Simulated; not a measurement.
Results of a calculation; reference values are marked as such.
Sb3+, configuration [Kr] 4d10 5s2. Level of theory: Dirac Kohn-Sham, PBE, spin-unpolarised, spherical densities, point nucleus; speed of light set to 411.108 atomic units (3 times the physical value, a model run) (a radial shooting solver on a logarithmic mesh with Libxc functionals).

Normalised radial functions P(r) = r R(r) (large component), r in bohr:

```
   r/bohr * 4p1/2, o 5s1/2 (the largest magnitude, 1.13, reaches the edge; | marks zero, & curves that meet)
 0.001722                             *o
 0.002611                             *o
 0.003989                             *o
 0.006047                             |*o
 0.009241                             |*o
  0.01401                             | *o
   0.0214                             | o *
  0.03245                             |o     *
  0.04958                           o |         *
  0.07516                         o   |         *
   0.1148                          o  |  *
   0.1741                   *         |  o
    0.266             *               |     o
   0.4033                            o|*
   0.6162                   o         |                        *
   0.9341                           o |                          *
    1.427                             |          *   o
    2.164                             | *               o
    3.306                             *       o
    5.012                             *o
```

4p1/2: eigenvalue -129.49 eV, 2 radial nodes at r = 0.129, 0.400 bohr, <r> = 0.861 bohr, 90 % of the charge inside 1.26 bohr. 5s1/2: eigenvalue -37.610 eV, 4 radial nodes at r = 0.0380, 0.147, 0.392, 0.975 bohr, <r> = 2.08 bohr, 90 % of the charge inside 2.99 bohr.

The calculation behind this took 0.13 s (wall time) on one thread (processor not recorded).
